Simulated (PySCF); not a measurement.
C₇H₆N₂.
InChI=1S/C7H6N2/c1-2-4-9-6-8-5-7(9)3-1/h1-6H

The closed-shell ground state was solved at several levels (PySCF, density fitting, gas phase, non-relativistic). Isolated species at its PBE0-D3(BJ)/def2-TZVP geometry, gas phase.

```json
{"level": "KT3/pcSseg-2", "basis functions": "408", "HOMO (eV)": "-4.97", "LUMO (eV)": "-1.97", "gap (eV)": "3.00", "dipole (D)": "3.23"}
{"level": "wB97X-D/pcSseg-2", "basis functions": "408", "HOMO (eV)": "-7.52", "LUMO (eV)": "0.54", "gap (eV)": "8.06", "dipole (D)": "3.54"}
{"level": "PBE0/pcSseg-2", "basis functions": "408", "HOMO (eV)": "-5.86", "LUMO (eV)": "-1.18", "gap (eV)": "4.68", "dipole (D)": "3.44"}
```

Estimate the row for B97-2/pcSseg-2, a basis of 408 functions; the other rows only guide the guess.

HOMO -5.63 eV, LUMO -1.21 eV, gap 4.42 eV, dipole 3.41 D.

Over all these levels, which gives the widest orbital gap and which the narrowest?

wB97X-D/pcSseg-2 (range-separated hybrid) has the widest, 8.06 eV, and KT3/pcSseg-2 (GGA) the narrowest, 3.00 eV. From the narrowest to the widest the HOMO moves by -2.55 eV and the LUMO by +2.51 eV.

In the pcSseg-2 basis, how does the gap go with the fixed share of exact exchange?

KT3 (0 %) 3.00 eV; B97-2 (21 %) 4.42 eV; PBE0 (25 %) 4.68 eV. Each rise in the share widens the gap here.

How far do the dipole and the HOMO energy spread over the levels?

The dipole runs from 3.23 to 3.54 D (mean 3.41 D) and the HOMO from -7.52 to -4.97 eV.

Wall times with 15 atoms in the input: B97-2/pcSseg-2 NMR shielding, 2.2 min; wB97X-D/pcSseg-2 NMR shielding, 2.9 min; KT3/pcSseg-2 NMR shielding, 3.2 min; PBE0/pcSseg-2 NMR shielding, 3.3 min. They ran on 2 threads of Intel Xeon at 2.5 GHz. This isn't a like-for-like benchmark. The hosts were shared, so the times are rough.
